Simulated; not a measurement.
B IV, 2 electrons, occupied as [He] (the NIST ground configuration).

Calculated with a radial shooting solver on a logarithmic mesh with Libxc functionals: non-relativistic Kohn-Sham, Wu-Cohen GGA, spin-unpolarised, spherical densities, point nucleus.

Energy parts (Ry):
| part | energy |
|---|---|
| total | -43.84821 |
| kinetic | 43.75790 |
| electron-nucleus | -93.50134 |
| Hartree | 11.54715 |
| exchange-correlation | -5.65192 |

Orbitals (lengths in bohr, moments of r in powers of bohr; <r^-3> diverges for s and p1/2; r(max) is where P^2 peaks; r(90%) holds 90 % of the orbital's charge):
[
 {"orbital": "1s", "occ.": "2", "eigenvalue (Ry)": "-16.96325", "r(90%)": "0.587", "r(max)": "0.2102", "<r^2>": "0.1446", "<r^-3>": "-"}
]

The highest occupied level is 1s at -230.80 eV. For comparison, the ionisation energy in NIST's Atomic Spectra Database is 259.37 eV (theoretical). In exact Kohn-Sham theory the highest level is minus the ionisation energy, but local and semilocal functionals leave it too shallow, through self-interaction and a potential that decays too fast; potentials with the right tail come closer. The density falls to 0.001 e/bohr^3 at r = 1.23 bohr. Virial ratio -V/T = 2.00206. The electron density at the nucleus is 69.77 e/bohr^3. Summed over all electrons, <r^2> = 0.2891 bohr^2, which gives a Langevin (diamagnetic) susceptibility term of -0.229 x 10^-6 cm^3/mol.

The run behind this took 0.03 s of wall time on one thread (processor not recorded).
